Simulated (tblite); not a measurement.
C6H12NP.
SMILES with atom numbers: `[CH3:1][C:2]([CH3:3])([CH3:4])[PH:5][CH2:6][C:7]#[N:8]` (hydrogens: H9, H10, H11 on C1; H12, H13, H14 on C3; H15, H16, H17 on C4; H18 on P5; H19, H20 on C6)

Structure used (GFN2-xTB), in Å, numbered top down from 1:
```xyz
20
C6H12NP angstrom
C     -0.6200   -0.6439    1.3323
C     -0.6796    0.1006    0.0007
C     -2.0378    0.7983   -0.1323
C     -0.4881   -0.8725   -1.1613
P      0.5949    1.5045   -0.1057
C      2.2003    0.6293   -0.5596
C      2.5509   -0.4567    0.2998
N      2.8228   -1.3195    1.0015
H     -1.3838   -1.4205    1.3491
H      0.3463   -1.1183    1.4841
H     -0.8084    0.0351    2.1628
H     -2.8466    0.0720   -0.0733
H     -2.1101    1.3200   -1.0855
H     -2.1724    1.5271    0.6665
H     -0.4303   -0.3395   -2.1107
H     -1.3327   -1.5582   -1.2103
H      0.4146   -1.4664   -1.0288
H      0.8707    1.5399    1.2694
H      2.9824    1.3947   -0.5071
H      2.1216    0.2846   -1.5948
```

Computed with GFN2-xTB (tblite): harmonic, unscaled wavenumbers at the GFN2-xTB geometry, gas phase. Against measured fundamentals such values can be off by several per cent, at times by over 20. Modes of hydrogen on phosphorus can be 10 to 20 % off. One conformer, not necessarily the lowest.

Harmonic wavenumbers (cm⁻¹): 40.4, 97.7, 127.8, 188.7, 211.6, 251.4, 258.4, 279.4, 295.5, 350.0, 376.0, 386.3, 396.2, 480.2, 594.5, 674.4, 722.3, 839.6, 857.7, 894.2, 960.8, 961.6, 965.9, 1005.2, 1025.7, 1034.9, 1085.2, 1181.3, 1194.3, 1225.2, 1236.8, 1382.4, 1404.1, 1407.8, 1427.5, 1486.6, 1488.0, 1490.1, 1502.1, 1505.3, 1511.1, 2248.3, 2390.2, 2929.5, 2947.3, 2998.7, 3006.8, 3008.3, 3013.6, 3015.5, 3018.4, 3022.5, 3026.4, 3053.4.

A = 2495, B = 1252, C = 1066 MHz; mass 129.071 u (most abundant isotopes); point group C1, symmetry number 1.

Q: What is the zero-point energy?

A: Half the sum of the wavenumbers: 36242 cm⁻¹ = 103.62 kcal/mol.

Q: Give the ideal-gas entropy at 200 K and 1 bar in the rigid-rotor, harmonic-oscillator model (classical rotation).

A: Translation 38.52, rotation 27.77, vibration 18.94: S = 85.2 cal/(mol K).

Q: And Cp and H(200 K) − H(0)?

A: Cp = 30.49 cal/(mol K), of which vibrations give 22.54 (their classical limit is 54 R = 107.3); H(200 K) − H(0) = 3.76 kcal/mol without the zero-point energy, 2.17 from vibrations.

Q: Blend soft modes into free rotors: weight 1/[1 + (100 cm⁻¹/ν̃)⁴] for the oscillator and the rest for a rotor with moment μB/(μ + B), μ = h/(8π²ν), B = 10⁻⁴⁴ kg m². What vibrational entropy results?

A: 17.84 cal/(mol K) in place of 18.94, which changes −T·S at 200 K by +0.22 kcal/mol.

Q: How do the functions run with temperature in this model?

A: 
| T (K) | S (cal/(mol K)) | Cp (cal/(mol K)) | H − H(0) (kcal/mol) | G − H(0) (kcal/mol) | ln q(vib) |
| --- | --- | --- | --- | --- | --- |
| 150 | 77.3 | 25.2 | 2.36 | -9.22 | 2.74 |
| 250 | 92.6 | 35.6 | 5.41 | -17.74 | 5.45 |
| 298.15 | 99.3 | 40.4 | 7.24 | -22.36 | 6.78 |
| 400 | 112.5 | 50.2 | 11.86 | -33.15 | 9.58 |
| 600 | 136.0 | 65.7 | 23.54 | -58.06 | 14.94 |
| 900 | 165.9 | 81.4 | 45.79 | -103.48 | 22.48 |

q(vib) and H(0) count from the zero-point level.

Q: Which modes carry the vibrational entropy at 200 K?

A: 40.4 cm⁻¹: 4.45; 97.7 cm⁻¹: 2.73; 127.8 cm⁻¹: 2.22; 188.7 cm⁻¹: 1.53; 211.6 cm⁻¹: 1.33; 251.4 cm⁻¹: 1.06 cal/(mol K); the other 48 give 5.62 together.

Hindered rotation and anharmonicity are outside this model. Other conformers, if any are populated, would add a mixing term that is left out. The structure is chiral; the term R ln 2 for an equal mix with its mirror image is left out.

Cost: the GFN2-xTB harmonic vibrations run behind this (20 atoms in its input) needed 0.62 s of wall time on one thread of Arm Neoverse V2, with a peak memory of 0.18 GiB. The host was shared, so the time is rough.
